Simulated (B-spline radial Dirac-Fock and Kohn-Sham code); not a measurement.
**Es¹⁶⁺: scattering cross sections and density moments**

System: Es¹⁶⁺, 1s2 2s2 2p6 3s2 3p6 3d10 4s2 4p6 4d10 4f14 5s2 5p6 5d10 5f3 6s2.

The run's input, task.json:

```json
{"items": [{
  "Z": 99,
  "q": 16,
  "cfg": [[1, 0, 2], [2, 0, 2], [2, 1, 6], [3, 0, 2], [3, 1, 6], [3, 2, 10], [4, 0, 2], [4, 1, 6], [4, 2, 10], [4, 3, 14], [5, 0, 2], [5, 1, 6], [5, 2, 10], [5, 3, 3], [6, 0, 2]],
  "A": 252,
  "rrms": 5.8505,
  "do": ["scatter"],
  "s": [0.0, 0.05, 0.1, 0.15, 0.2, 0.25, 0.3, 0.35, 0.4, 0.45, 0.5, 0.6, 0.7, 0.8, 0.9, 1.0, 1.1, 1.2, 1.4, 1.6, 1.8, 2.0, 2.5, 3.0, 3.5, 4.0, 5.0, 6.0],
  "pz": [0, 0.1, 0.2, 0.3, 0.4, 0.5, 0.6, 0.8, 1.0, 1.2, 1.4, 1.6, 1.8, 2.0, 2.5, 3.0, 4.0, 5.0, 7.0, 10.0, 15.0, 20.0, 30.0, 40.0, 60.0, 100.0],
  "hv_scatter": [2000, 5000, 10000, 20000, 30000, 50000, 100000, 1000000]
}]}
```

Run with: `python xray_run.py task.json out`

Model: relativistic Hartree-Fock (Dirac-Fock) wave functions, averaged over the configuration. Program: a radial B-spline solver.

```
Sum of ⟨r⟩                          : 29.62 bohr
Sum of ⟨r²⟩                         : 18.43 bohr²
Sum of ⟨1/r⟩                        : 890.68 per bohr
Langevin diamagnetic susceptibility : -14.6 × 10⁻⁶ cm³/mol
Lamb shielding (α²/3)Σ⟨1/r⟩         : 15810 ppm
```

Coherent scattering is the Thomson cross section weighted by f₀², without anomalous dispersion; incoherent scattering is Klein-Nishina weighted by S. The Lamb formula is the non-relativistic shielding expression. Electron correlation is left out.

```
hν (keV)  coherent (b)  incoherent (b)  incoherent per electron (b)
       2          4397           1.031                       0.0124
       5          3652           4.520                       0.0545
      10          2420           10.20                        0.123
      20          1234           18.64                        0.225
      30         737.6           23.63                        0.285
      50         361.0           29.08                        0.350
     100         119.9           32.25                        0.389
    1000         1.837           17.25                        0.208
```

Incoherent scattering overtakes coherent scattering between 100 and 1000 keV.

Values without a named source are computed, but for edge energies of neutral atoms, which are taken from tables.
